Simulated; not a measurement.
All-electron atom: the plutonium ion Pu38+ in [Kr] 4d10 4f9.5 5s0.5 (fractional occupations, a model configuration). Calculated with a radial shooting solver on a logarithmic mesh with Libxc functionals: scalar-relativistic Kohn-Sham, TASK exchange with Perdew-Wang LDA correlation, spin-polarised, spherical densities, finite nucleus; open shells are filled with parallel spins first (spin-orbit coupling, left out, can overturn this in heavy ions); meta-GGA in the generalised Kohn-Sham scheme; Fermi nuclear charge, rms radius 5.8948 fm.

X-ray form factor f0, the Fourier transform of the density (f0(0) = 56):

| sin(theta)/lambda (1/angstrom) | f0 (electrons) |
|---|---|
| 0.05 | 55.930 |
| 0.1 | 55.721 |
| 0.15 | 55.376 |
| 0.2 | 54.898 |
| 0.25 | 54.292 |
| 0.3 | 53.566 |
| 0.4 | 51.784 |
| 0.5 | 49.626 |
| 0.6 | 47.177 |
| 0.8 | 41.761 |
| 1 | 36.211 |
| 1.25 | 29.867 |
| 1.5 | 24.698 |
| 2 | 18.071 |

Timing: the calculation behind this needed 0.21 s of wall time on one thread (processor not recorded).
